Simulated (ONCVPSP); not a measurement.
**Which change was made? (Po, ONCV)**

- Element: polonium (Po)
- Generator: ONCVPSP 4.0.1
- Type: optimised norm-conserving Vanderbilt (ONCV)
- Functional: PW91
- Relativity: scalar-relativistic
- Frozen core: [Kr] 4d10 4f14
- Valence charge: 24
- Reference configuration: 5s2 5p6 5d10 6s1.5 6p4.5
- Partial waves: 5s+6s: rc 1.55 bohr, ncon 4, nbas 8, qcut 7.5 1/bohr, 2 projectors; 5p+6p: rc 1.35 bohr, ncon 5, nbas 8, qcut 9.9 1/bohr, 2 projectors; 5d: rc 1.90 bohr, ncon 3, nbas 8, qcut 9.6 1/bohr, 2 projectors, debl 1 Ha
- Local potential: polynomial inside 0.85 bohr (lpopt 5, dvloc0 0 Ha)
- Core correction: polynomial model core, fcfact 0.6

In the d channel the program set the typed energies aside and used -1.252, 0.250 Ha.

Cutoffs, loose and tight: the cutoffs (Ha) at which the residual kinetic energy of the hardest occupied pseudo-wave falls to 1 and 0.1 mHa per electron. They do not see the model core or the augmentation charge, which bear on the density cutoff. Test errors are all-electron minus pseudo excitation energies from the reference, over the configurations 5s2 5p6 5d10 6s2 6p4; 5s2 5p6 5d10 6s2 6p3; 5s2 5p6 5d10 6s2 6p2; 5s2 5p6 5d10 6s2 6p0; variants that change the core or the reference have their own tests.

The base gives: outcome: generated, projector energies reset by the program; cutoff, loose: 43 Ha; cutoff, tight: 63 Ha; bound ghosts: s; GHOST(+) flags above zero: p; largest test error (meV): -42.

Problem. After one change the result is: outcome: generated, projector energies reset by the program; cutoff, loose: 22 Ha; cutoff, tight: 33 Ha; bound ghosts: none; GHOST(+) flags above zero: none; largest test error (meV): -53. Which change was it?
A. all radii but the core radius scaled by about 1.32 (s 2.04, p 1.78, d 2.50 bohr); local potential polynomial inside 1.12 bohr (lpopt 5, dvloc0 0 Ha)
B. all radii but the core radius scaled by about 0.86 (s 1.34, p 1.16, d 1.64 bohr); local potential polynomial inside 0.74 bohr (lpopt 5, dvloc0 0 Ha)
C. all radii but the core radius scaled by about 1.13 (s 1.74, p 1.52, d 2.14 bohr); local potential polynomial inside 0.96 bohr (lpopt 5, dvloc0 0 Ha)

Solution. A. The others give: all radii but the core radius scaled by about 1.13 (s 1.74, p 1.52, d 2.14 bohr); local potential polynomial inside 0.96 bohr (lpopt 5, dvloc0 0 Ha) → outcome: generated, projector energies reset by the program; cutoff, loose: 36 Ha; cutoff, tight: 43 Ha; bound ghosts: none; GHOST(+) flags above zero: s; largest test error (meV): -43 | all radii but the core radius scaled by about 0.86 (s 1.34, p 1.16, d 1.64 bohr); local potential polynomial inside 0.74 bohr (lpopt 5, dvloc0 0 Ha) → outcome: generated, projector energies reset by the program; cutoff, loose: 68 Ha; cutoff, tight: 137 Ha; bound ghosts: s; GHOST(+) flags above zero: p; largest test error (meV): -38.

Time and hardware: 4 timed runs behind this took 4.4 to 4.7 s of wall time each, on one thread (processor not recorded).
